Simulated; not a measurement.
`[GaH2][C]1=NC1` + `CNC` → `C[N](C)[GaH2]` + `C1=NC1` at 400 K and 1 bar (ligand exchange at a Ga–C bond).

Gas-phase electronic energies from the program, PBE0-D4/def2-TZVP geometries. CBS: MP2 limit from def2 TZ/QZ plus the TZ coupled-cluster correction, frozen cores. For Ga outer-core shells are correlated without core-valence functions, which leaves a few kJ/mol of doubt a bond. Scalar relativity is left out up to krypton.

| species | CCSD(T)/CBS energy (Eh) | H − E (kJ/mol) | S (J/(mol·K)) |
| --- | --- | --- | --- |
| `[GaH2][C]1=NC1` | -2057.05169 | 154.9 | 346.7 |
| `CNC` | -135.00321 | 264.6 | 293.2 |
| `C[N](C)[GaH2]` | -2059.55128 | 282.2 | 356.9 |
| `C1=NC1` | -132.51911 | 134.8 | 260.4 |

H − E and S are ideal-gas, rigid-rotor, harmonic terms from PBE0-D4/def2-TZVP. 1 Eh = 2625.50 kJ/mol, R = 8.31446 J/(mol·K).

Question: By hand: ΔE, ΔH, ΔS and ΔG.

Answer: ΔE = (-2059.55128) + (-132.51911) − (-2057.05169) − (-135.00321) = -0.01549 Eh = -40.7 kJ/mol. Δ(H − E) = 282.2 + 134.8 − 154.9 − 264.6 = -2.5, so ΔH = -43.2 kJ/mol. ΔS = 356.9 + 260.4 − 346.7 − 293.2 = -22.6 J/(mol·K). ΔG = -43.2 − 400 × (-22.6)/1000 = -34.2 kJ/mol.

Question: By hand: the equilibrium constant, and the temperature at which ΔG would vanish if ΔH and ΔS stayed fixed.

Answer: log₁₀ K = −ΔG/(RT ln 10) = 4.5. ΔG = 0 at ΔH/ΔS = 1912 K.

ΔH outweighs TΔS. A doubt of 5 kJ/mol in ΔE shifts log₁₀ K by 0.7 here. These are equilibria of isolated gas molecules and say nothing of rates. Largest T1 diagnostic: 0.015 (customary marks: 0.02 for closed shells, 0.045 for open ones).

Wall times of runs on species here (6 to 12 atoms): PBE0-D4/def2-TZVP relaxation (4 runs), 7 to 77 s each; PBE0-D4/def2-TZVP vibrational analysis (4 runs), 30 s to 2.8 min each. They ran on 2 to 4 threads of Arm Neoverse V1 or Intel Xeon at 2.6 GHz (where recorded). Some hosts were shared with other jobs. The program was a development build.
